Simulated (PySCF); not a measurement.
ZnMe2(tn), C5H16N2Zn (singlet state).
Bonds: Zn1–C2, Zn1–C6, Zn1–N10, Zn1–N14, N10–C11, C11–C12, C12–C13, C13–N14. Hydrogens: H3, H4, H5 on C2; H7, H8, H9 on C6; H15, H16 on N10; H17, H18 on C11; H19, H20 on C12; H21, H22 on C13; H23, H24 on N14.

Method: PBE0-D3(BJ)/def2-SVP geometry optimisation, gas phase (PySCF).

(1) How far are the bound atoms from Zn1?

(2) List the angles at Zn1.

(3) Describe the arrangement about Zn1 in numbers.

(4) What are the other bond lengths?

(5) Give some angles away from the centre.

Answers

(1) 4 atoms: C2 2.006 Å, C6 2.007 Å, N14 2.254 Å, N10 2.254 Å. The nearest atom not counted as bound is H5, at 2.63 Å (others tie with it).

(2) 
| angle | degrees | distance of the outer atoms (Å) |
| --- | --- | --- |
| C2–Zn1–C6 | 147.3 | 3.85 |
| C2–Zn1–N10 | 103.3 | 3.34 |
| C2–Zn1–N14 | 102.5 | 3.33 |
| C6–Zn1–N14 | 101.2 | 3.30 |
| C6–Zn1–N10 | 100.7 | 3.28 |
| N10–Zn1–N14 | 85.5 | 3.06 |

(3) Angles from 85.5° to 147.3°; τ4 = (360° − α − β)/141° = 0.78 with α and β the two widest (0 for a square, 1 for a tetrahedron).

(4) C2–H3 and 5 like bonds 1.106 Å; N10–C11, C13–N14 1.457 Å; N10–H15 and 3 like bonds 1.019 Å; C11–C12, C12–C13 1.523 Å; C11–H17 and 3 like bonds 1.105 Å; C12–H19, C12–H20 1.104 Å.

(5) Zn1–N10–C11 116.6°, N10–C11–C12 112.9°, C11–C12–C13 116.7°, Zn1–N14–C13 116.2°.

Point group: near Cs, missed by 0.29 Å at most; the miss may be what the optimiser left on a soft mode. Charge 0, singlet. PBE0-D3(BJ)/def2-SVP frequencies: not computed here.

The PBE0-D3(BJ)/def2-SVP geometry optimisation behind this (24 atoms in its input) needed 2.6 min on 2 threads of Intel Xeon 6975P-C, with a peak memory of 1.3 GiB. The host was shared, so the time is rough.
